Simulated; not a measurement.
Consider the ligand exchange at the Si–C bond: `C[AsH]C[SiH3]` + `CB(C)O` → `CB(C)O[SiH3]` + `C[AsH]C`.

Calculated with an electronic-structure code (gas phase, PBE0-D4/def2-TZVP geometries, no zero-point term in ΔE). CBS: MP2 limit from def2 TZ/QZ plus the TZ coupled-cluster correction, frozen cores. DFT in def2-TZVPP. HSE06 is defined as in plane-wave codes. For As outer-core shells are correlated without core-valence functions, which leaves a few kJ/mol of doubt a bond. Scalar relativity is left out up to krypton. Each species was taken in one conformer, which may not be the lowest.

Question: Is it downhill or uphill in electronic energy at CCSD(T)/CBS, and by how much? (An estimate is asked.)

Answer: Computed: Downhill: ΔE = -80.5 kJ/mol.

Question: What do these levels give: LDA (SPW92), BLYP-D4, r2SCAN0-D4, HSE06, CCSD/def2-SVP, CCSD(T)/def2-TZVPP? (Best estimate.)

Answer: The calculation gave: LDA (SPW92) -67.3, BLYP-D4 -81.5, r2SCAN0-D4 -82.1, HSE06 -73.1, CCSD/def2-SVP -73.3, CCSD(T)/def2-TZVPP -80.4 kJ/mol.

Largest T1 diagnostic among the species: 0.011.

At CCSD(T), def2-SVP lies +9.4 kJ/mol from the extrapolated value and def2-TZVPP +0.0 kJ/mol. Leaving LDA and LC-ωPBE aside and taking each functional with its dispersion term where it has one, the values, not all of them listed here, spread over 23.1 kJ/mol, from BHLYP-D4 to PBE-D4. In def2-TZVPP, CCSD(T) changes the Hartree–Fock value by +22.8 kJ/mol (the triples alone add +3.1 kJ/mol) and MP2 changes it by +22.5 kJ/mol.

Wall times of runs on species here (10 to 14 atoms): BLYP-D4/def2-TZVPP single point (4 runs), 3 to 4.3 s each; BHLYP-D4/def2-TZVPP single point (4 runs), 3.4 to 6.5 s each; CCSD(T)/def2-SVP single point (4 runs), 4.9 to 13 s each; PBE0-D4/def2-TZVP vibrational analysis (4 runs), 2.9 to 5.7 min each. They ran on 2 to 4 threads of virtual AMD Turin (where recorded). Some hosts were shared with other jobs. The program was a development build.
